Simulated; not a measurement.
Ionisation ladder of mercury, from Hg XLV to Hg LXVI. Each ion is in the ground configuration listed by NIST, and IE = E(next ion) - E(this ion). Calculated with a radial shooting solver on a logarithmic mesh with Libxc functionals: scalar-relativistic Kohn-Sham, PBEsol, spin-polarised, spherical densities, finite nucleus; open shells are filled with parallel spins first (spin-orbit coupling, left out, can overturn this in heavy ions); Fermi nuclear charge, rms radius 5.4648 fm.

[
 {"species": "Hg XLV", "configuration": "[Kr]", "E (hartree)": "-18322.6114", "IE, Delta-SCF (eV)": "2396.7", "-e(HOMO) (eV)": "2368.3", "HOMO": "4p", "IE, NIST (eV)": "2354", "kind": "theory", "error (eV)": "+42.7"},
 {"species": "Hg XLVI", "configuration": "[Ar] 3d10 4s2 4p5", "E (hartree)": "-18234.5350", "IE, Delta-SCF (eV)": "2456.3", "-e(HOMO) (eV)": "2428.1", "HOMO": "4p down", "IE, NIST (eV)": "2412", "kind": "theory", "error (eV)": "+44.3"},
 {"species": "Hg XLVII", "configuration": "[Ar] 3d10 4s2 4p4", "E (hartree)": "-18144.2693", "IE, Delta-SCF (eV)": "2515.0", "-e(HOMO) (eV)": "2487.3", "HOMO": "4p down", "IE, NIST (eV)": "2478", "kind": "theory", "error (eV)": "+37.0"},
 {"species": "Hg XLVIII", "configuration": "[Ar] 3d10 4s2 4p3", "E (hartree)": "-18051.8457", "IE, Delta-SCF (eV)": "2591.3", "-e(HOMO) (eV)": "2562.2", "HOMO": "4p up", "IE, NIST (eV)": "2539", "kind": "theory", "error (eV)": "+52.3"},
 {"species": "Hg XLIX", "configuration": "[Ar] 3d10 4s2 4p2", "E (hartree)": "-17956.6171", "IE, Delta-SCF (eV)": "2652.2", "-e(HOMO) (eV)": "2623.4", "HOMO": "4p up", "IE, NIST (eV)": "2745", "kind": "theory", "error (eV)": "-92.8"},
 {"species": "Hg L", "configuration": "[Ar] 3d10 4s2 4p1", "E (hartree)": "-17859.1488", "IE, Delta-SCF (eV)": "2712.3", "-e(HOMO) (eV)": "2683.9", "HOMO": "4p up", "IE, NIST (eV)": "2815", "kind": "theory", "error (eV)": "-102.7"},
 {"species": "Hg LI", "configuration": "[Ar] 3d10 4s2", "E (hartree)": "-17759.4749", "IE, Delta-SCF (eV)": "2995.3", "-e(HOMO) (eV)": "2966.8", "HOMO": "4s", "IE, NIST (eV)": "2981", "kind": "theory", "error (eV)": "+14.3"},
 {"species": "Hg LII", "configuration": "[Ar] 3d10 4s1", "E (hartree)": "-17649.4012", "IE, Delta-SCF (eV)": "3064.0", "-e(HOMO) (eV)": "3035.3", "HOMO": "4s up", "IE, NIST (eV)": "3050", "kind": "semi-emp.", "error (eV)": "+14.1"},
 {"species": "Hg LIII", "configuration": "[Ar] 3d10", "E (hartree)": "-17536.8007", "IE, Delta-SCF (eV)": "5096.0", "-e(HOMO) (eV)": "5028.8", "HOMO": "3d", "IE, NIST (eV)": "5055", "kind": "theory", "error (eV)": "+41.0"},
 {"species": "Hg LIV", "configuration": "[Ar] 3d9", "E (hartree)": "-17349.5276", "IE, Delta-SCF (eV)": "5236.6", "-e(HOMO) (eV)": "5168.9", "HOMO": "3d down", "IE, NIST (eV)": "5191", "kind": "theory", "error (eV)": "+45.6"},
 {"species": "Hg LV", "configuration": "[Ar] 3d8", "E (hartree)": "-17157.0875", "IE, Delta-SCF (eV)": "5378.1", "-e(HOMO) (eV)": "5310.1", "HOMO": "3d down", "IE, NIST (eV)": "5335", "kind": "theory", "error (eV)": "+43.1"},
 {"species": "Hg LVI", "configuration": "[Ar] 3d7", "E (hartree)": "-16959.4453", "IE, Delta-SCF (eV)": "5520.5", "-e(HOMO) (eV)": "5452.1", "HOMO": "3d down", "IE, NIST (eV)": "5490", "kind": "theory", "error (eV)": "+30.5"},
 {"species": "Hg LVII", "configuration": "[Ar] 3d6", "E (hartree)": "-16756.5720", "IE, Delta-SCF (eV)": "5663.4", "-e(HOMO) (eV)": "5594.8", "HOMO": "3d down", "IE, NIST (eV)": "5636", "kind": "theory", "error (eV)": "+27.4"},
 {"species": "Hg LVIII", "configuration": "[Ar] 3d5", "E (hartree)": "-16548.4475", "IE, Delta-SCF (eV)": "5848.1", "-e(HOMO) (eV)": "5777.0", "HOMO": "3d up", "IE, NIST (eV)": "5780", "kind": "theory", "error (eV)": "+68.1"},
 {"species": "Hg LIX", "configuration": "[Ar] 3d4", "E (hartree)": "-16333.5326", "IE, Delta-SCF (eV)": "5996.8", "-e(HOMO) (eV)": "5925.2", "HOMO": "3d up", "IE, NIST (eV)": "6041", "kind": "theory", "error (eV)": "-44.2"},
 {"species": "Hg LX", "configuration": "[Ar] 3d3", "E (hartree)": "-16113.1545", "IE, Delta-SCF (eV)": "6146.4", "-e(HOMO) (eV)": "6074.3", "HOMO": "3d up", "IE, NIST (eV)": "6192", "kind": "theory", "error (eV)": "-45.6"},
 {"species": "Hg LXI", "configuration": "[Ar] 3d2", "E (hartree)": "-15887.2798", "IE, Delta-SCF (eV)": "6296.7", "-e(HOMO) (eV)": "6224.3", "HOMO": "3d up", "IE, NIST (eV)": "6356", "kind": "theory", "error (eV)": "-59.3"},
 {"species": "Hg LXII", "configuration": "[Ar] 3d1", "E (hartree)": "-15655.8812", "IE, Delta-SCF (eV)": "6447.5", "-e(HOMO) (eV)": "6374.9", "HOMO": "3d up", "IE, NIST (eV)": "6508", "kind": "theory", "error (eV)": "-60.5"},
 {"species": "Hg LXIII", "configuration": "[Ar]", "E (hartree)": "-15418.9408", "IE, Delta-SCF (eV)": "7083.8", "-e(HOMO) (eV)": "7021.4", "HOMO": "3p", "IE, NIST (eV)": "6933", "kind": "theory", "error (eV)": "+150.8"},
 {"species": "Hg LXIV", "configuration": "[Ne] 3s2 3p5", "E (hartree)": "-15158.6168", "IE, Delta-SCF (eV)": "7216.5", "-e(HOMO) (eV)": "7154.5", "HOMO": "3p down", "IE, NIST (eV)": "7066", "kind": "theory", "error (eV)": "+150.5"},
 {"species": "Hg LXV", "configuration": "[Ne] 3s2 3p4", "E (hartree)": "-14893.4161", "IE, Delta-SCF (eV)": "7346.9", "-e(HOMO) (eV)": "7286.2", "HOMO": "3p down", "IE, NIST (eV)": "7211", "kind": "theory", "error (eV)": "+135.9"},
 {"species": "Hg LXVI", "configuration": "[Ne] 3s2 3p3", "E (hartree)": "-14623.4238", "IE, Delta-SCF (eV)": "7519.0", "-e(HOMO) (eV)": "7454.6", "HOMO": "3p up", "IE, NIST (eV)": "7350", "kind": "theory", "error (eV)": "+169.0"}
]

Reference values: NIST Atomic Spectra Database (exp. = measured, semi-emp. = semi-empirical, theory = theoretical value adopted there). The ionisation energy per charge of the ion left behind rises most, in proportion, at Hg LIII ([Ar] 3d10), from 58.923 to 96.150 eV. Open shells are spherical and high-spin; term and fine-structure splittings are not resolved. Spin-orbit splitting is averaged out at the scalar-relativistic level.

Cost: 23 timed runs behind this needed 0.13 to 0.23 s of wall time each (median 0.16 s), on one thread (processor not recorded).
